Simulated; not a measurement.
N+, configuration [He] 2s2 2p2 (the NIST ground configuration). Method: Dirac Kohn-Sham, BLYP, spin-unpolarised, spherical densities, point nucleus; open shells fill j = l - 1/2 first; computed with a radial shooting solver on a logarithmic mesh with Libxc functionals.

Normalised radial functions P(r) = r R(r) (large component), r in bohr:

r          2p3/2
0.00719   0.0006
0.008852  0.0009
0.0109    0.0013
0.01331   0.0020
0.01639   0.0029
0.02018   0.0044
0.02484   0.0066
0.03035   0.0096
0.03736   0.0142
0.046     0.0209
0.05664   0.0305
0.06973   0.0443
0.08517   0.0628
0.1049    0.0893
0.1291    0.1254
0.159     0.1732
0.1942    0.2321
0.239     0.3082
0.2943    0.3990
0.3624    0.5015
0.4461    0.6090
0.5449    0.7075
0.6709    0.7918
0.826     0.8405
1.017     0.8381
1.242     0.7814
1.529     0.6715
1.883     0.5264
2.318     0.3712
2.854     0.2309
3.486     0.1263
4.293     0.0555

2p3/2 (empty): eigenvalue -20.669 eV, 0 radial nodes, <r> = 1.28 bohr, 90 % of the charge inside 2.16 bohr.

Timing: the calculation behind this needed 0.05 s of wall time on one thread (processor not recorded).
